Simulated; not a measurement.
Values are calculated unless marked as measured or tabulated.
All-electron atom: Bh in [Rn] 5f14 6d4 7s2 6f1 (not the ground configuration). Level of theory: scalar-relativistic Kohn-Sham, PBEsol, spin-polarised, spherical densities, finite nucleus; open shells are filled with parallel spins first (spin-orbit coupling, left out, can overturn this in heavy ions); Fermi nuclear charge, rms radius 5.97 fm (estimated from 0.836 A^(1/3) + 0.57 fm) (a radial shooting solver on a logarithmic mesh with Libxc functionals).

Normalised radial functions P(r) = r R(r), r in bohr:

```
   r/bohr * 7s up, o 6d down, + 6f up (the largest magnitude, 0.72, reaches the edge; | marks zero, & curves that meet)
 0.001702                             & *
 0.002955                             & *
 0.005132                             & *
 0.008913                             &*
  0.01548                           * +o
  0.02688                          *  + o
  0.04669                             &    o
  0.08109                             +    *o
   0.1408                          o* +
   0.2426                     o   *   +
   0.4214                             +        *o
   0.7318                  *          +   o
    1.271    o                        +*
    2.207    o                        +                          *
    3.834                    o        |+            *
    6.658                            o|* +
    11.56                             &        +
    20.08                             &        +
    34.88                             &+
```

7s up: eigenvalue -13.969 eV, 6 radial nodes at r = 0.0113, 0.0488, 0.126, 0.273, 0.562, 1.25 bohr, <r> = 2.65 bohr, 90 % of the charge inside 3.81 bohr. 6d down (empty): eigenvalue -9.816 eV, 3 radial nodes at r = 0.126, 0.324, 0.782 bohr, <r> = 2.08 bohr, 90 % of the charge inside 3.21 bohr. 6f up: eigenvalue -0.463 eV, 2 radial nodes at r = 0.322, 1.15 bohr, <r> = 16.7 bohr, 90 % of the charge inside 22.9 bohr.

Cost: the run behind this took 0.6 s of wall time on one thread (processor not recorded).
